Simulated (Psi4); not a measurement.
The Psi4 input, for TeF4 held as a nearly square pyramid (a GFN2-xTB geometry), not in the see-saw shape of the free molecule's ground state:
```
memory 2 GB

molecule mol {
0 1
Te   -0.005252   -0.001647    0.346673
F     1.024548    1.414191   -0.478635
F     1.419325   -1.014789   -0.484197
F    -1.009376   -1.409432   -0.522865
F    -1.404153    1.019549   -0.517302
}

set {
  basis def2-svp
  reference rks
}

energy('b3lyp')
print_variables()
```

**Question.** What does this run give for the total energy, number of basis functions, nuclear repulsion energy, dipole moment?

**Answer.** 
```json
{
 "total_energy": "-667.1398 Eh",
 "number_of_basis_functions": "82",
 "nuclear_repulsion_energy": "330.5259 Eh",
 "dipole_moment": "4.35 D"
}
```
